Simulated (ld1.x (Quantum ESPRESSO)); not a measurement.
**cobalt (Co): ultrasoft pseudisation with PBE, scalar-relativistic reference atom.**

```
Element                 : cobalt (Co)
Generator               : ld1.x (Quantum ESPRESSO) 7.5
Type                    : ultrasoft
Functional              : PBE
Relativity              : scalar-relativistic
Frozen core             : [Ne]
Valence charge          : 17
Reference configuration : 3s2 3p6 3d7 4s2 4p0
Partial waves           : 3s (bound): rcut 0.30, rcutus 0.35 bohr; 4s (bound): rcut 0.30, rcutus 0.35 bohr; 3p (bound): rcut 1.30, rcutus 1.35 bohr; 4p (bound, empty): rcut 1.30, rcutus 1.35 bohr; 3d (bound): rcut 1.35, rcutus 1.80 bohr; 3d channel at 0.35 Ry: rcut 1.35, rcutus 1.80 bohr; 4f channel at 0.3 Ry: rcut 1.70, rcutus 1.80 bohr
Local potential         : all-electron potential smoothed inside 0.95 bohr (lloc = -1)
Core correction         : a·sin(br)/r model core, default radius (core density twice the valence density)
Augmentation charge     : PSQ, inside the norm-conserving radii
```

All-electron outer shells of the reference configuration (PBE, scalar-relativistic, ld1.x):

```
shell  level (eV)  outermost node (bohr)  outermost maximum (bohr)
   2s     -899.00                   0.08                      0.21
   2p     -769.94                      –                      0.17
   3s     -102.40                   0.31                      0.66
   3p      -65.64                   0.28                      0.68
   3d       -8.20                      –                      0.66
   4s       -5.47                   0.96                      2.32
   4p       -1.28                   1.05                      3.25
```

Problem. Does this generation succeed?

Solution. No. ld1.x (Quantum ESPRESSO) 7.5 stopped with "chargeps: negative rho": the pseudo-density turned negative during the self-consistent test, most likely because a state had been found with a wrong node count and its wave set to zero before. Before that it printed "Warning: n=1, l=0 expected 0 nodes, found 1".

The calculation behind this lasted 1.6 s of wall time on one thread (processor not recorded).
